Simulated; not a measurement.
Effect of the nuclear size on neutral copernicium, [Rn] 5f14 6d10 7s2. All-electron calculation, Dirac Kohn-Sham, BLYP, spin-unpolarised, spherical densities, finite nucleus; Fermi nuclear charge, rms radius 6.07 fm. Program: a radial shooting solver on a logarithmic mesh with Libxc functionals. The rms radius is varied about that value; shifts are against it.

| rms radius (fm) | total energy shift (eV) | density at nucleus (e/bohr^3) | 1s1/2 shift (meV) | 2s1/2 shift (meV) | 6s1/2 shift (meV) | 6p1/2 shift (meV) | 7s1/2 shift (meV) | 6d5/2 shift (meV) | 7p1/2 (empty) shift (meV) |
|---|---|---|---|---|---|---|---|---|---|
| 5.1487 | -773 | 4.079e+07 | -275000 | -58700 | -292 | -38.3 | -29.0 | 11.6 | 1.03 |
| 5.5069 | -474 | 3.832e+07 | -169000 | -36000 | -179 | -23.6 | -17.8 | 7.10 | 0.630 |
| 6.0716 | 0 | 3.5e+07 | 0.000 | 0.000 | 0.000 | 0.000 | 0.000 | 0.000 | 0.000 |
| 6.4238 | 298 | 3.321e+07 | 106000 | 22600 | 112 | 14.9 | 11.1 | -4.46 | -0.392 |
| 7.1523 | 917 | 3.005e+07 | 326000 | 69400 | 346 | 46.0 | 34.2 | -13.7 | -1.20 |

Slopes of the eigenvalues against <r^2> in GHz/fm^2, as finite differences over the two radii next to the reference (eigenvalue slopes, not the field-shift constants of lines): 1s1/2 6070000, 2s1/2 1290000, 6s1/2 6450, 6p1/2 849, 7s1/2 639, 6d5/2 -256, 7p1/2 (empty) -22.6.

Run times: 5 timed runs behind this took 0.21 to 0.22 s of wall time each (median 0.21 s), on one thread (processor not recorded).
